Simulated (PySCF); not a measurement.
Spectroscopy problems

Method: coordinates at the GFN2-xTB level, σ from GIAO-PBE0/pcSseg-1, in PySCF (non-relativistic, fast rotation and ring inversion assumed for equivalent nuclei, in vacuum, one conformer).

Shifts are taken against calculated references (same method and geometry level): ¹H (σref 31.72) and ¹³C (σref 186.93) against TMS. Splittings of carbon signals by F and P are missing where no couplings were computed. Where no couplings were computed, multiplicities follow the n + 1 count of equivalent neighbours, and m marks all less simple cases (inequivalent or close neighbours, rings, F or P nearby). Shifts are as computed. Against solution values, carbons near 30 ppm lie about +3 ppm off and those near 130 ppm about +5 ppm. Of 1309 compounds with measured shifts, 239 miss one by over three times the rms of a fit or turn the order of signals round; such compounds aren't used in these exercises.

(1) C7H9FSi. ¹H NMR (500 MHz, computed): δ 6.15 (m, 1H), 5.89 (m, 1H), 5.40 (m, 1H), 5.17 (m, 1H), 4.05 (t, 3H), 2.04 (q, 2H). ¹³C{¹H} NMR (computed): δ 173.4 (C), 130.2 (C), 129.8 (CH2), 101.2 (CH2), 99.6 (C), 82.3 (C), 0.8 (CH2). Identify the compound.

(2) C7H9FSi. ¹H NMR (300 MHz, computed): δ 6.04 (m, 1H), 6.03 (m, 1H), 5.77 (m, 1H), 4.49 (m, 1H), 3.95 (s, 3H), 1.30 (m, 1H), 0.92 (m, 1H). ¹³C{¹H} NMR (computed): δ 135.4, 125.6, 100.4, 84.5, 78.7, 22.1, 4.1. Give a structure.

## Answers

(1) SMILES C=C(F)C(=C)C#CC[SiH3]. The formula gives 4 degrees of unsaturation (no ring in the answer). 7 carbon signals for 7 carbons: no two carbons are equivalent. Carbon types of the structure: 4 × C, 3 × CH2, leaving 3 H on heteroatoms. δC 173.4, 130.2: fully substituted alkene carbon. δC 129.8, 101.2: terminal =CH2 carbon; an sp2 carbon of a C=C bond. δC 99.6, 82.3: alkyne carbon; the triple bond shields along its axis, which puts it between sp3 and sp2 carbons. δC 0.8: propargylic sp3 CH2 bonded to Si; an electropositive neighbour leaves it electron-rich and shielded.

This is the structure that produced the data.

(2) `C=CC#C[C@@]1([SiH3])C[C@H]1F`. Rings plus π bonds: 4 (1 ring in the answer). 7 carbon signals for 7 carbons: no two carbons are equivalent. Carbon types of the structure: 3 × C, 2 × CH, 2 × CH2, leaving 3 H on heteroatoms. δC 135.4: terminal =CH2 carbon; the olefinic region. δC 125.6: alkene CH; as expected for a trigonal carbon in a double bond. δC 100.4, 84.5: alkyne carbon; the triple bond shields along its axis, which puts it between sp3 and sp2 carbons. δC 78.7, 22.1, 4.1: three-membered-ring carbon.

The shifts were computed for this structure.

Cost: of two timed runs behind this (PBE0/pcSseg-1 NMR shielding; inputs of 18 atoms), the shorter took 42 s of wall time and the longer 70 s, on one thread of Arm Neoverse N1 or Arm Neoverse V1. The hosts were shared with other jobs.
